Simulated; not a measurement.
```yaml
crystal:
  periodic: [false, false, false]
  atoms:
    - {symbol: Ag, position_ang: [0.803710, -0.071391, -0.011075]}
    - {symbol: Ag, position_ang: [0.013921, 2.239278, 0.638384]}
    - {symbol: Br, position_ang: [0.013921, 2.189278, 0.338384]}
basis:
  gaussian: {orbitals: def2-SVP}
magnetization: {spin_polarized: true, initial_magnetization: 1}
hamiltonian: {xc: {name: PBE0}, dispersion: d3bj}
scf: {omitted_lower_state_checks: [starts]}
output: {forces: true}
```

```sh
$ dft run in.yaml --threads 4 --pin off --events-out ev --progress --plain --max-ram 3916MiB
```

Shortened log:

```
Functional definition: PBE0
975 factors; integrals over basis functions are off by at most 6.1e-4 eV
mean field evaluation 1: about -68175.8928 eV, gradient 8.7e1 eV
mean field evaluation 2: about -67123.7725 eV, gradient 3.7e2 eV
mean field evaluation 4: about -68179.1658 eV, gradient 5.9e1 eV
mean field evaluation 8: about -68191.0496 eV, gradient 6.2e-1 eV
mean field evaluation 16: about -68192.3502 eV, gradient 1.9e-1 eV
a density is far from that of the atoms, so the factors are made again for it
1106 factors; integrals over basis functions are off by at most 2.4e-4 eV
mean field evaluation 32: about -68192.5025 eV, gradient 1.6e-5 eV
mean field -68192.50250540 eV, -2506.0282445352 hartree, gradient 1.6e-5 eV, S^2 1.403017; 0 other end points of the search recorded, 0 dependent functions left out
reference -68192.50252810 eV, -2506.0282453693 hartree; 37, 36 occupied and 57, 58 virtual orbitals, 1106 factors
Total energy: -68192.61184495 eV, -2506.0322626895 hartree
Atom 0 at     0.803710    -0.071391    -0.011075 Å, force    -0.399855     0.976451    -0.831567 eV/Å
Atom 1 at     0.013921     2.239278     0.638384 Å, force    -2.654985 12056.093032 72292.135639 eV/Å
Atom 2 at     0.013921     2.189278     0.338384 Å, force     3.054840 -12057.069483 -72291.304073 eV/Å
Dipole moment:    -0.115857     0.398558     0.452860 e Å
Checks for a lower state left out: starts
```

(1) What is wrong with this run?

Results:

(1) One atom was put on top of another. The run converged. The result belongs to that input, not to the species as meant. The charge 0 doublet is spin-contaminated (final ⟨S²⟩ up to 1.40, 0.75 for a pure state).

Time and hardware: the run behind this (3 atoms in its input) took 9 s (wall time) on 4 threads of Arm Neoverse V2. The host was shared, so the time is rough. The program was a development build.
